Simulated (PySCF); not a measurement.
An unknown gives this computed stick spectrum. Method: PySCF, TDDFT CAM-B3LYP/def2-SVPD, vertical, gas phase, core orbitals frozen in the response. Geometries: GFN2-xTB, one conformer each.

```json
{"state": "S1", "E (eV)": "7.83", "f": "0.029", "main configurations (H = HOMO, L = LUMO)": "H→L (92%)"}
{"state": "S2", "E (eV)": "8.52", "f": "0.035", "main configurations (H = HOMO, L = LUMO)": "H→L+3 (51%), H→L+6 (18%), H→L+1 (11%)"}
{"state": "S3", "E (eV)": "8.56", "f": "0.0007", "main configurations (H = HOMO, L = LUMO)": "H-1→L (68%), H-1→L+1 (14%)"}
{"state": "S4", "E (eV)": "8.65", "f": "0.0058", "main configurations (H = HOMO, L = LUMO)": "H-2→L (43%), H→L+5 (29%)"}
{"state": "S5", "E (eV)": "8.69", "f": "0.255", "main configurations (H = HOMO, L = LUMO)": "H→L+1 (79%), H→L+3 (10%)"}
{"state": "S6", "E (eV)": "8.74", "f": "0.0095", "main configurations (H = HOMO, L = LUMO)": "H-2→L (36%), H→L+5 (30%), H→L+4 (23%)"}
{"state": "S7", "E (eV)": "8.80", "f": "0.010", "main configurations (H = HOMO, L = LUMO)": "H-3→L (69%)"}
{"state": "S8", "E (eV)": "8.89", "f": "0.043", "main configurations (H = HOMO, L = LUMO)": "H→L+6 (42%), H→L+2 (32%)"}
```

Triplets computed (Tamm–Dancoff): 7.47, 8.20, 8.27 eV.

Orbital energies (eV): HOMO-3 -10.58, HOMO-2 -10.46, HOMO-1 -10.33, HOMO -9.57, LUMO 1.23, LUMO+1 1.64, LUMO+2 2.03.

Question: Which structure fits? All have the formula C5H12Si.
A. `[SiH3]C1CCCC1`
B. `C1[SiH2][C@H]1C(C)C`
C. `[Si](C)(C)(C=C)C`
D. `C=CCCC[SiH3]`
E. `CCC[C@@H]1C[SiH2]1`

Answer: A. Its S1, at 7.83 eV, is the highest among the candidates; the nearest of the others has S1 at 7.33 eV. S1 is HOMO→LUMO (92%). Löwdin shares by element: HOMO carbon 47% or more, silicon 23% (atoms not listed hold the other 31%); LUMO silicon 24%, carbon 14% or more, hydrogen 6% or more (atoms not listed hold the other 56%). At the same level the other candidates give, for their lowest levels:
- `CC(C)[C@H]1C[SiH2]1`: 6.25 eV (f 0.202); 6.35 eV (f 0.016); 6.78 eV (f 0.039); 6.90 eV (f 0.016); 7.13 eV (f 0.007); T1 4.84 eV; HOMO -7.92, LUMO 1.13 eV
- `C=CCCC[SiH3]`: 7.33 eV (f 0.023); 7.47 eV (f 0.535); 7.77 eV (f 0.044); 7.83 eV (f 0.002); 8.10 eV (f 0.007); T1 4.50 eV; HOMO -8.75, LUMO 1.21 eV
- `C=C[Si](C)(C)C`: 6.61 eV (f 0.005); 7.20 eV (f 0.416); 7.49 eV (f 0.089); 7.83 eV (f 0.024); 8.03 eV (f 0.020); T1 4.35 eV; HOMO -8.98, LUMO 0.98 eV
- `CCC[C@@H]1C[SiH2]1`: 6.22 eV (f 0.226); 6.29 eV (f 0.001); 6.77 eV (f 0.043); 6.89 eV (f 0.015); 7.16 eV (f 0.009); T1 4.82 eV; HOMO -7.87, LUMO 1.16 eV

Without π bonds the low states are Rydberg-like; a valence basis with one diffuse set may place them up to an eV too high.

Time and hardware: 5 timed runs behind this (TDDFT CAM-B3LYP/def2-SVPD; inputs of 18 atoms) needed 69 to 95 s of wall time each (median 93 s), on one thread of Arm Neoverse N1 (where recorded). Some hosts were shared with other jobs, which can slow a run.
